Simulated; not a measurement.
Program: an electronic-structure code.

The input (input.yaml):

```yaml
accuracy: low
crystal:
  lattice:
    - [5.048742, 0.0, 0.0]
    - [2.524371, 4.372339, 0.0]
    - [0.0, 0.0, 17.776426]
  atoms:
    - { symbol: H, position: [0.1666667, 0.1666667, 0.0562543] }
    - { symbol: H, position: [0.6666667, 0.1666667, 0.0562543] }
    - { symbol: H, position: [0.1666667, 0.6666667, 0.0562543] }
    - { symbol: H, position: [0.6666667, 0.6666667, 0.0562543] }
    - { symbol: C, position: [0.1666667, 0.1666667, 0.118134] }
    - { symbol: C, position: [0.6666667, 0.1666667, 0.118134] }
    - { symbol: C, position: [0.1666667, 0.6666667, 0.118134] }
    - { symbol: C, position: [0.6666667, 0.6666667, 0.118134] }
    - { symbol: C, position: [-0.1666667, 0.3333333, 0.147121] }
    - { symbol: C, position: [0.3333333, 0.3333333, 0.147121] }
    - { symbol: C, position: [-0.1666667, 0.8333333, 0.147121] }
    - { symbol: C, position: [0.3333333, 0.8333333, 0.147121] }
    - { symbol: C, position: [-0.16425341, 0.35400172, 0.23629339] }
    - { symbol: C, position: [0.35201906, 0.31998645, 0.23474952] }
    - { symbol: C, position: [-0.16273699, 0.82486628, 0.23790676] }
    - { symbol: C, position: [0.32154901, 0.85556511, 0.23507214] }
    - { symbol: C, position: [-0.02545493, 0.01241479, 0.25773824] }
    - { symbol: C, position: [0.51231342, -0.00778, 0.26441431] }
    - { symbol: C, position: [0.024798, 0.48342767, 0.26551779] }
    - { symbol: C, position: [0.48656937, 0.52997864, 0.2651458] }
    - { symbol: H, position: [0.07387342, 0.44545632, 0.32754967] }
    - { symbol: H, position: [0.49032309, 0.5107401, 0.33090376] }
    - { symbol: Au, position: [0.50865589, 0.0041924, 0.38064743], spin: 1.0 }
magnetization:
  spin_polarized: true
basis:
  ecutwfc: 420.0
kpoints:
  mp_grid: { grid: [2, 2, 1] }
hamiltonian:
  xc: pbe
  pseudopotentials: { kind: paw, paw: { folder: soft_1 } }
scf:
  occupations: { method: fermi_dirac, width: 0.05 }
  lower_state_search: "off"
  max_iter: 69
md:
  timestep: 0.5
  n_steps: 25
  ensemble: nve
  temperature: 1800.0
  initial_velocities: maxwell_boltzmann
  seed: 717648
  friction: 0.05
  constraints: [{ sites: [0, 1, 2, 3, 4, 5, 6, 7, 8, 9, 10, 11] }]
  temperature_schedule: [{ n_steps: 10, end_temperature: 100.0 }]
```

Launched with:

```bash
$ dft run input.yaml --threads 1 --pin off --max-ram 3072MiB --backend cpu --events-out ev --progress --plain --runs-dir out
```

Question: What happens when this is run?

Answer: The input was rejected before any iteration.

```
Error: invalid value for `md.friction`: only applies to ensemble: nvt_langevin or npt_langevin — drop it or switch ensemble
```

Cost: the PBE dynamics run behind this (23 atoms in its input) lasted 0.02 s of wall time on one thread of Arm Neoverse V1. The host was shared, so the time is rough. The program was a development build.
